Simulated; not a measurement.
CH₄ClInO, singlet: a trajectory.

in.yaml

```yaml
crystal:
  periodic: [false, false, false]
  atoms:
    - {symbol: In, position_ang: [-0.041587, 0.851028, 0.838365]}
    - {symbol: O, position_ang: [-0.263667, -1.378584, 0.452308]}
    - {symbol: C, position_ang: [0.511972, 0.467316, -1.149472]}
    - {symbol: H, position_ang: [0.038862, -0.933385, -0.514572]}
    - {symbol: Cl, position_ang: [-0.736294, 1.178252, 3.016538]}
    - {symbol: H, position_ang: [-0.935890, -2.064020, 0.429507]}
    - {symbol: H, position_ang: [-0.125083, 1.095995, -1.783666]}
    - {symbol: H, position_ang: [1.551686, 0.783298, -1.289006]}
basis:
  gaussian: {orbitals: 6-31G}
hamiltonian: {xc: pbe, dispersion: d4}
md: {n_steps: 30, timestep: 0.75, temperature: 700, ensemble: nve, seed: 23, initial_velocities: maxwell_boltzmann}
```

Launched with

```bash
dft run in.yaml --threads 4 --pin off --events-out ev --progress --plain --max-ram 9574MiB
```

Output of the program:

```
Functional definition: PBE
  name "PBE"
  cite "Perdew, Burke & Ernzerhof, Phys. Rev. Lett. 77, 3865 (1996) doi:10.1103/PhysRevLett.77.3865"
  parent pbe
  parameter kappa = 0.804
  parameter beta = 0.06672455060314922
  exchange = pbe_x(kappa = kappa, mu = beta*pi^2/3)
  correlation = pbe_c(beta = beta)
Error: . the basis set 6-31G has no functions for In
```

Hardware: 4 CPU threads of an Arm Neoverse V1, shared host. Wall time about 0.05 s.


The program refused the input.